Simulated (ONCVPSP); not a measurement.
**Pseudopotentials across the periodic table**

Generated with ld1.x 7.5 (TM, RRKJ, ultrasoft, PAW), atompaw 4.2 or ONCVPSP 4.0.1. The cutoff is in Ry: for ld1.x and atompaw files where the sum of valence levels is converged to 10 mRy in a Bessel basis, for ONCV files where the hardest occupied wave has 1 mHa per electron of residual kinetic energy. The error is the largest all-electron minus pseudo excitation energy over each file’s own four to seven test configurations (ionisations up to +4, promotions, holes and added fractions of an electron), all of which were solved. The labels leave out finer settings (local radius, basis sizes, second energies), which also bear on the numbers. Spin-polarised tests are not counted. The rows are a selection from randomly drawn settings: files with unsolved tests, undetermined cutoffs or missed reference levels are left out.

A true bound ghost makes a file unfit for plane-wave use even where its test errors are small: the radial tests pick states by their node count and pass the ghost by.

| element | potential | cutoff (Ry) | largest error (meV) | bound ghosts |
| --- | --- | --- | --- | --- |
| N | ONCV, LDA (Perdew-Wang 92), non-relativistic, rc 0.95/1.05/1.05 (spd), local smoothed, core correction no, reference 2s2 2p1, qcut 6.8/9.5/8.1, projectors 3/3/2 | 80 | +227 | none |
| S | ONCV, LDA (Perdew-Wang 92), scalar-relativistic, rc 0.85/0.95 (sp), local smoothed, core correction no, reference 2s2 2p6 3s2 3p4, qcut 16.4/15.3, projectors 3/2 | 184 | +11 | none |
| Ge | ONCV, LDA (Perdew-Wang 92), scalar-relativistic, rc 1.30/1.75 (sp), local smoothed, core correction no, reference 4s2 4p2, qcut 6.2/5.4, projectors 1/1 | 35 | +221 | s |
| Pd | ONCV, PBEsol, scalar-relativistic, rc 1.45/1.45/1.65 (spd), local smoothed, core correction no, reference 4s2 4p6 4d9 5s1, qcut 9.3/7.8/9.9, projectors 2/2/2 | 60 | -2.6 | none |
| Pd | ONCV, PBE, scalar-relativistic, rc 1.80/1.15/1.50 (spd), local smoothed, core correction no, reference 4s2 4p6 4d9 5s1, qcut 8.8/8.6/10.7, projectors 2/2/1 | 65 | -50 | none |
| Re | ONCV, LDA (Perdew-Zunger), scalar-relativistic, rc 1.95/1.50/2.40 (spd), local smoothed, core correction yes, reference 5s2 5p6 5d5 6s1, qcut 8.2/10.5/6.3, projectors 3/2/2 | 68 | -19 | none |
| Ra | ONCV, PBE, scalar-relativistic, rc 2.35/3.10/3.35 (spd), local smoothed, core correction no, reference 6s2 6p6 7s2, qcut 4/4.1/3.2, projectors 3/2/3 | 15 | -5.5 | none |

Task: Fill in the row for Th: ONCV, PBE, scalar-relativistic, rc 2.40/2.05/1.20/2.05 (spdf), local smoothed, core correction yes, reference 5d10 6s2 6p6 6d2 7s1.75, qcut 4/4.7/10.6/5.9, projectors 3/3/2/2.

Result: cutoff 79 Ry, largest error -111 meV, bound ghosts: s, f.

Cost: 8 timed runs behind this took 1.4 to 8 s of wall time each (median 4.4 s), on one thread (processor not recorded).
